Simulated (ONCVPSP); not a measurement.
## americium (Am): one change to an ONCV potential, before and after

```json
{
 "Element": "Am",
 "Generator": "ONCVPSP 4.0.1",
 "Type": "optimised norm-conserving Vanderbilt (ONCV)",
 "Functional": "PBE",
 "Relativity": "scalar-relativistic",
 "Frozen core": "[Xe] 4f14 5d10 5f6",
 "Valence charge": "11",
 "Reference configuration": "6s2 6p6 6d1 7s1.5 (charge +0.5)",
 "Partial waves": "6s+7s: rc 2.40 bohr, ncon 4, nbas 8, qcut 4.9 1/bohr, 2 projectors; 6p: rc 1.60 bohr, ncon 5, nbas 10, qcut 4.5 1/bohr, 2 projectors, debl 2.1 Ha; 6d: rc 3.45 bohr, ncon 4, nbas 8, qcut 4.2 1/bohr, 2 projectors, debl 2.3 Ha",
 "Local potential": "polynomial inside 1.30 bohr (lpopt 5, dvloc0 0 Ha)",
 "Core correction": "Teter function, fcfact 3.75, rcfact 1.8"
}
```

Change: core [Xe] 4f14 5d10, valence charge 17; reference 5f7 6s2 6p6 7s2; waves now 6s+7s: rc 2.35 bohr, ncon 3, nbas 6, qcut 6.7 1/bohr, 2 projectors; 6p: rc 2.25 bohr, ncon 4, nbas 7, qcut 7.3 1/bohr, 2 projectors, debl 3.3 Ha; d scattering state at 0.03 Ha: rc 2.00 bohr, ncon 3, nbas 7, qcut 4.3 1/bohr, 2 projectors, debl 3.6 Ha; 5f: rc 1.50 bohr, ncon 3, nbas 7, qcut 10.3 1/bohr, 1 projector; local potential polynomial inside 1.10 bohr (lpopt 5, dvloc0 4 Ha). In the d channel the program set the typed energies aside and used 0.050, 3.650 Ha.

Cutoffs: the cutoffs (Ha) at which the residual kinetic energy of the hardest occupied pseudo-wave falls to 1 and 0.1 mHa per electron; they do not see the model core or the augmentation charge, which bear on the density cutoff. Errors are all-electron minus pseudo energies relative to the spin-unpolarised reference configuration.

Q: What does the change do?

A: The potential gets softer (49 Ha and 118 Ha → 44 Ha and 49 Ha); both files keep a bound ghost (s); the lowest positive-energy flag moves from p at 73.2 eV to p at 21.6 eV; the number of tests with a reliable result goes from 4 to 2. Several settings change at once here, so the effects cannot be laid on one of them.

| quantity | base | changed |
| --- | --- | --- |
| cutoff, loose | 49 Ha | 44 Ha |
| cutoff, tight | 118 Ha | 49 Ha |
| bound ghosts | s | s |
| GHOST(+) flags under 300 eV | p at 73.2 eV, d at 123.4 eV | p at 21.6 eV, d at 136.4 eV |
| tests with a reliable result | 4 of 4 | 2 of 4 |
| rms error of d²Exc/dni dnj with the model core, mHa | 2.39 | 3.30 |

 A true bound ghost makes a file unfit for plane-wave use even where its test errors are small: the radial tests pick states by their node count and pass the ghost by.

Of two timed runs behind this, the shorter took 6.4 s of wall time and the longer 7.3 s, on one thread (processor not recorded).
